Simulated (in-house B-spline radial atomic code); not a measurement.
A calculation on an ion of nuclear charge 86.5 with 86 electrons: its settings, and results tabulated from the run. Computed with an all-electron radial atomic-structure program (B-spline basis): Dirac-Hartree-Fock, average of configuration, Fermi nucleus of rms radius 5.6915 fm.

Command:
```bash
python run_scf.py task.json out
```
Settings (nuclear radius in fm, mass in u):
```
Z                86.5
configuration    [Xe] 4f14 5d10 6s2 6p6
hamiltonian      dirac
method           hf
spin_polarised   False
nucleus          fermi
rms_radius       5.6915
atomic_mass      222.01758
speed_of_light   137.035999084
```

Output (hartree, bohr):
```
 radial grid: 80 intervals, B-splines of order 8, outer radius 60 bohr

 iter        energy (Eh)    residual
    1      -23951.786977    1.31e+00
    2      -23952.970368    1.17e-01
    3      -23953.138797    2.96e-02
    4      -23953.145006    1.28e-02
    5      -23953.146198    2.21e-03
    6      -23953.146288    6.93e-04
    7      -23953.146299    1.88e-04
    8      -23953.146300    4.09e-05
    9      -23953.146301    6.78e-06
   10      -23953.146301    7.02e-07

 total energy                    -23953.14630
 kinetic                           28431.5081
 electron-nucleus                 -61064.4326
 electron-electron                  8679.7782

 orbital      occ     eigenvalue          <r>       <r^2>       <1/r>     <1/r^2>       <r^4>       r_max    small
 1s1/2      2.000     -3691.6064     0.014922 0.000310447     110.209     31728.1 2.70638e-07    0.009042  1.10e-01
 2s1/2      2.000      -679.6477    0.0619752  0.00461743     27.5294     4786.35 3.78352e-05     0.05318  2.57e-02
 2p1/2      2.000      -652.9106    0.0506362  0.00322952     27.4386     1513.08 2.21354e-05     0.03858  2.58e-02
 2p3/2      4.000      -548.8083    0.0600877  0.00439961     21.2125     616.779 3.80739e-05     0.04679  2.23e-02
 3s1/2      2.000      -170.0651     0.160972   0.0298062     10.0819     1116.29  0.00134933      0.1496  8.76e-03
 3p1/2      2.000      -158.0026     0.151925   0.0270107     9.97794     363.252  0.00116345      0.1392  8.70e-03
 3p3/2      4.000      -134.1450     0.168972   0.0331969     8.34807     150.783  0.00173154      0.1555  7.70e-03
 3d3/2      4.000      -114.8056     0.146523   0.0252051     8.22993     85.1665  0.00112378      0.1204  7.55e-03
 3d5/2      6.000      -109.8647     0.151645   0.0268707      7.8807     76.5483  0.00126212      0.1249  7.29e-03
 4s1/2      2.000       -42.4663     0.352991    0.140701     4.28733     293.429   0.0284252       0.335  3.07e-03
 4p1/2      2.000       -37.1056     0.353017     0.14184     4.17607     94.4206   0.0295825       0.332  2.97e-03
 4p3/2      4.000       -31.0107     0.386745    0.169945     3.63567     40.0361   0.0423512      0.3638  2.61e-03
 4d3/2      4.000       -22.3370     0.387546     0.17322     3.44162     21.4999   0.0467129      0.3537  2.40e-03
 4d5/2      6.000       -21.1918      0.39827    0.182701      3.3201     19.3345   0.0518473      0.3633  2.30e-03
 5s1/2      2.000        -8.8839     0.765892    0.655513     1.81585     66.2102    0.608606      0.7159  8.68e-04
 5p1/2      2.000        -6.8452     0.806435    0.730527     1.70366     20.1352    0.773975      0.7434  7.85e-04
 5p3/2      4.000        -5.5559     0.884956    0.879576     1.51083     8.64245     1.12547      0.8131  6.71e-04
 4f5/2      6.000        -9.8072     0.398326    0.187337     3.01012     11.0731   0.0648519      0.3163  1.94e-03
 4f7/2      8.000        -9.5310      0.40392      0.1925     2.96431     10.7081   0.0683733      0.3207  1.90e-03
 5d3/2      4.000        -2.5024      1.03552     1.22516     1.26912     3.83346     2.37737       0.905  4.93e-04
 5d5/2      6.000        -2.3194       1.0684     1.30429     1.22356     3.42211     2.70132      0.9317  4.65e-04
 6s1/2      2.000        -1.2950      1.86057     3.89603    0.698781     10.5415     22.8387       1.643  1.65e-04
 6p1/2      2.000        -0.7341      2.14165     5.20275    0.601982     2.71182     42.2852        1.84  1.24e-04
 6p3/2      4.000        -0.5595      2.43809     6.76102     0.52097     1.09789     72.5001       2.067  9.39e-05
```


For the Dirac Hamiltonian the kinetic term is c α·p + (β - 1)c².

Run time: the calculation behind this took 1.6 s of wall time on one thread (processor not recorded).
